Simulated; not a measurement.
Two members of one family (Series AlH3L2), computed with an electronic-structure code in the gas phase. Binding counts from free atoms in the multiplicity of their measured ground term, without zero-point energy. A dash marks a value that wasn't run or was left out as unsound. The structures are stationary points that may keep the symmetry of their start. Remarks come from the PBE and PBE0 runs and from stability tests at other levels; not every state was tested. HOMO above LUMO (over both spins in singlets and doublets, within one spin in higher multiplets; at PBE or PBE0), or a gap under 0.15 eV within one spin, warns that the state may not be the lowest or that an electron is smeared out.

First: Al(NH3)2H3 (singlet, charge 0, PBE-D4/def2-SVP geometry).

```xyz
12

Al    0.001    0.001    0.000
N    -1.073    0.262   -1.893
H    -0.623   -0.260   -2.658
H    -1.105    1.252   -2.175
H    -2.043   -0.069   -1.825
N     1.072   -0.263    1.893
H     1.897   -0.867    1.779
H     0.473   -0.694    2.609
H     1.401    0.637    2.270
H    -1.088    0.965    0.750
H     1.344    0.650   -0.672
H    -0.255   -1.613   -0.079
```

```csv
level,HOMO (eV),LUMO (eV),gap (eV),vertical IE (eV),binding per atom (eV)
PBE-D4/def2-TZVP,-5.47,-0.38,5.09,8.58,3.06
r2SCAN-D4/def2-TZVP,-5.76,0.34,6.10,8.74,3.04
PBE0-D4/def2-SVP,-6.60,1.07,7.66,–,3.03
PBE0-D4/def2-TZVP,-6.72,0.44,7.16,8.93,3.02
ωB97M-V/def2-TZVP,-8.99,1.86,10.85,–,3.08
```

Remarks: gap within one spin near zero at PBE or PBE0 (+1 doublet).

Second: Al(NMe3)2H3 (singlet, charge 0, PBE-D4/def2-SVP geometry).

```xyz
30

Al    0.0004    0.0006    0.0007
N     1.4858   -1.6054    0.4015
C     2.1757   -1.9132   -0.8590
C     2.4334   -1.1081    1.4100
C     0.7600   -2.7827    0.9020
H     2.9364   -2.7190   -0.7249
H     2.6758   -0.9994   -1.2339
H     1.4319   -2.2356   -1.6128
H     2.9270   -0.1942    1.0260
H     1.8801   -0.8420    2.3309
H     3.2105   -1.8699    1.6539
H     0.2102   -2.5078    1.8231
H     0.0232   -3.1070    0.1420
H     1.4535   -3.6277    1.1263
N    -1.4853    1.6057   -0.4021
C    -1.4296    1.9301   -1.8347
C    -2.8150    1.0989   -0.0323
C    -1.1255    2.7742    0.4136
H    -2.1537    2.7350   -2.1015
H    -1.6608    1.0209   -2.4231
H    -0.4053    2.2595   -2.0939
H    -3.0373    0.1901   -0.6243
H    -2.8144    0.8223    1.0400
H    -3.6089    1.8608   -0.2142
H    -1.1265    2.4885    1.4830
H    -0.1045    3.1065    0.1450
H    -1.8385    3.6186    0.2584
H    -0.7657   -0.9758   -1.0668
H     1.2033    0.9856   -0.5104
H    -0.4362   -0.0096    1.5775
```

Problem. Estimate how these quantities change from the first to the second (second minus first).

Solution. 
| level | Δ HOMO (eV) | Δ LUMO (eV) | Δ gap (eV) | Δ vertical IE (eV) | Δ binding per atom (eV) |
| --- | --- | --- | --- | --- | --- |
| PBE-D4/def2-TZVP | -0.14 | 0.71 | 0.85 | -0.60 | 0.72 |
| r2SCAN-D4/def2-TZVP | -0.12 | 0.58 | 0.70 | – | 0.69 |
| PBE0-D4/def2-SVP | -0.13 | 0.57 | 0.71 | – | 0.74 |
| PBE0-D4/def2-TZVP | -0.13 | 0.67 | 0.79 | -0.50 | 0.72 |
| ωB97M-V/def2-TZVP | -0.13 | 0.63 | 0.76 | – | 0.67 |

Remarks: gap within one spin near zero at PBE or PBE0 (+1 doublet).

Wall-clock times with 12 to 30 atoms in the input: PBE0-D4/def2-SVP single point (2 runs), 0.65 to 7.5 s each; r2SCAN-D4/def2-TZVP single point (5 runs), 1.9 s to 2.5 min each; PBE-D4/def2-TZVP single point (5 runs), 0.9 to 30 s each; PBE-D4/def2-SVP relaxation (2 runs), 3.1 to 22 s each; PBE0-D4/def2-TZVP single point (6 runs), 1.1 to 99 s each; wB97M-V/def2-TZVP single point (2 runs), 4.4 to 41 s each. They ran on 4 threads of Arm Neoverse V2. Launch command of the longest: `dft run in.yaml --threads 4 --pin off --events-out ev --progress --plain --max-ram 6963MiB`. Each time covers all that its run computed. The hosts were shared, and the program was a development build.
